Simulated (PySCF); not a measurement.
Isomers of C6H14SSi2, mass 174.035 u with the commonest isotopes. Computed with PBE0/pcSseg-1 in PySCF (dipole) on a GFN2-xTB geometry, gas phase. One conformer each, none proved a minimum here; rigid rotors.

Problem. Order these by rotational constant C, largest first.
A. `[CH:1]#[C:2][SiH2:3][S:4][Si@H:5]([CH3:6])[CH2:7][CH2:8][CH3:9]` with C2–Si3–S4–Si5 -43°, Si3–S4–Si5–C6 -44°, S4–Si5–C7–C8 64°, Si5–C7–C8–C9 -178°
B. `[CH3:1][C@:2]1([SH:3])[C@H:4]2[CH2:5][C@:6]1([CH3:7])[SiH2:8][SiH2:9]2` with C1–C2–S3–H -64°
C. `C[C@]12[SiH2]S[SiH2][C@@H](C2)[C@H]1C`
D. `[CH3:1][CH2:2][S:3][SiH2:4][CH2:5][CH2:6][C:7]#[C:8][SiH3:9]` with C1–C2–S3–Si4 72°, C2–S3–Si4–C5 165°, S3–Si4–C5–C6 54°, Si4–C5–C6–C7 180°
E. `[CH3:1][C:2]#[C:3][SiH2:4][CH2:5][SiH2:6][S:7][CH2:8][CH3:9]` with C3–Si4–C5–Si6 -170°, Si4–C5–Si6–S7 -60°, C5–Si6–S7–C8 157°, Si6–S7–C8–C9 71°

Solution. B (761.7 MHz), C (689.6 MHz), A (425.6 MHz), E (277.6 MHz), D (241.8 MHz).

Problem. Order these by out-of-plane moment Σ m c² = (Ia + Ib − Ic)/2, smallest first.
A. `[CH3:1][C:2]#[C:3][SiH2:4][CH2:5][SiH2:6][S:7][CH2:8][CH3:9]` with C3–Si4–C5–Si6 -170°, Si4–C5–Si6–S7 -60°, C5–Si6–S7–C8 157°, Si6–S7–C8–C9 71°
B. `[CH3:1][C@:2]1([SH:3])[C@H:4]2[CH2:5][C@:6]1([CH3:7])[SiH2:8][SiH2:9]2` with C1–C2–S3–H -64°
C. `[CH:1]#[C:2][SiH2:3][S:4][Si@H:5]([CH3:6])[CH2:7][CH2:8][CH3:9]` with C2–Si3–S4–Si5 -43°, Si3–S4–Si5–C6 -44°, S4–Si5–C7–C8 64°, Si5–C7–C8–C9 -178°
D. `[CH3:1][CH2:2][S:3][SiH2:4][CH2:5][CH2:6][C:7]#[C:8][SiH3:9]` with C1–C2–S3–Si4 72°, C2–S3–Si4–C5 165°, S3–Si4–C5–C6 54°, Si4–C5–C6–C7 180°
E. `C[C@@H]1[C@@H]2C[C@@]1(C)[SiH2]S[SiH2]2`

Solution. A (36.91 u·Å²), D (38.51 u·Å²), C (71.74 u·Å²), E (75.20 u·Å²), B (115.58 u·Å²).

Problem. Order these by rotational constant A, smallest first.
A. `[CH3:1][C:2]#[C:3][SiH2:4][CH2:5][SiH2:6][S:7][CH2:8][CH3:9]` with C3–Si4–C5–Si6 -170°, Si4–C5–Si6–S7 -60°, C5–Si6–S7–C8 157°, Si6–S7–C8–C9 71°
B. `C[C@@H]1[C@@H]2C[C@@]1(C)[SiH2]S[SiH2]2`
C. `[CH:1]#[C:2][SiH2:3][S:4][Si@H:5]([CH3:6])[CH2:7][CH2:8][CH3:9]` with C2–Si3–S4–Si5 -43°, Si3–S4–Si5–C6 -44°, S4–Si5–C7–C8 64°, Si5–C7–C8–C9 -178°
D. `[CH3:1][C@:2]1([SH:3])[C@H:4]2[CH2:5][C@:6]1([CH3:7])[SiH2:8][SiH2:9]2` with C1–C2–S3–H -64°

Solution. B (1450 MHz), D (1531 MHz), C (1928 MHz), A (3756 MHz).

```
                                 SMILES  point group  Ia (u·Å²)  Ib (u·Å²)  Ic (u·Å²)      κ  μa (D)  μb (D)  μc (D)
                   CC#C[SiH2]C[SiH2]SCC           C1     134.56    1759.71    1820.46  -0.99    0.82    1.24    0.62
C[C@@H]1[C@@H]2C[C@@]1(C)[SiH2]S[SiH2]2           C1     348.50     534.72     732.82  -0.33    2.88    1.00    0.46
                 C#C[SiH2]S[Si@H](C)CCC           C1     262.13    1068.74    1187.39  -0.94    0.05    1.92    0.72
                   CCS[SiH2]CCC#C[SiH3]           C1     134.47    2032.34    2089.79  -1.00    1.88    1.29    0.08
  C[C@]1(S)[C@H]2C[C@]1(C)[SiH2][SiH2]2           C1     330.15     564.49     663.49  -0.65    0.94    0.52    0.34
```

Time and hardware: 5 timed runs behind this (PBE0/pcSseg-1 NMR shielding; inputs of 23 atoms) needed 85 s to 2 min of wall time each (median 1.9 min), on one thread of Arm Neoverse N1 or Arm Neoverse V1. The hosts were shared with other jobs, which can slow a run.
